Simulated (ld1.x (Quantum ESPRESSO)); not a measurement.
# At (Z = 85): one change to a TM potential, before and after

```json
{
 "Element": "astatine (At)",
 "Generator": "ld1.x (Quantum ESPRESSO) 7.5",
 "Type": "norm-conserving Troullier–Martins (Kleinman–Bylander form)",
 "Functional": "revPBE",
 "Relativity": "non-relativistic",
 "Frozen core": "[Xe] 4f14",
 "Valence charge": "17",
 "Reference configuration": "5d10 6s1 6p6",
 "Partial waves": "6p (bound): rc 2.05 bohr; 5d (bound): rc 1.75 bohr; 6s (bound): rc 1.75 bohr",
 "Local potential": "the s channel",
 "Core correction": "none"
}
```

Change: wave 6s (bound): rc 1.75 bohr becomes 6s (bound): rc 1.44 bohr.

Cutoffs: the cutoffs (Ry, on a coarse ladder) from which the occupation-weighted sum of valence levels, in a spherical-Bessel basis at the reference potential, stays within 10 and 1 mRy of its value at 400 Ry; they do not see the model core or the augmentation charge, which bear on the density cutoff. Errors are all-electron minus pseudo energies relative to the spin-unpolarised reference configuration.

Problem. How do hardness, ghosts and transferability respond?

Solution. The potential gets harder (70 Ry and 110 Ry → 100 Ry and 160 Ry); a bound ghost appears in p, s, which as a rule spoils a file; of the 7 tests that both files solve, the error grows in 7 and shrinks in 0 by more than 15 % and 0.3 meV (median size 3.2 → 166.7 meV); the range in which the s phases agree narrows (upper end 2.4 → -0.6). A smaller radius makes the pseudo-wave follow the all-electron one further in, where it bends more sharply, so more plane waves are needed. That the errors move this way runs against the usual rule that smaller radii transfer better.

| quantity | base | changed |
| --- | --- | --- |
| cutoff, loose | 70 Ry | 100 Ry |
| cutoff, tight | 110 Ry | 160 Ry |
| loose cutoff by channel (10 mRy a level) | p 10 Ry, d 55 Ry, s 25 Ry | p 12 Ry, d 55 Ry, s 100 Ry |
| bound ghosts | none | p, s (extra level of the local part) |
| error for 5d10 6s2 6p5, meV [ΔE -8.26 eV] | -1.3 | +104 |
| error for 5d10 6s2 6p4, meV [ΔE 2.25 eV] | -4.1 | +167 |
| error for 5d10 6s2 6p3, meV [ΔE 20.79 eV] | -3.2 | +279 |
| error for 5d10 6s2 6p4.5, meV [ΔE -3.96 eV] | -3.1 | +130 |
| error for 5d10 6s1 6p5, meV [ΔE 10.98 eV] | +1.9 | +7.0 |
| error for 5d9 6s2 6p6, meV [ΔE 31.59 eV] | -262 | +1441 |
| error for 5d10 6s2 6p1, meV [ΔE 84.41 eV] | +26 | +771 |
| s: phases at 2.26 bohr within 0.05 rad from the reference energy up to (Ry; the scan ends near 5) | 2.4 | -0.6 |
| p: phases at 2.26 bohr within 0.05 rad from the reference energy up to (Ry; the scan ends near 5) | to the end of the scan | to the end of the scan |
| d: phases at 2.26 bohr within 0.05 rad from the reference energy up to (Ry; the scan ends near 5) | -0.2 | 0.2 |

 A true bound ghost makes a file unfit for plane-wave use even where its test errors are small: the radial tests pick states by their node count and pass the ghost by.

Run times: of two timed runs behind this, the shorter took 2.3 s of wall time and the longer 2.8 s, on one thread (processor not recorded).
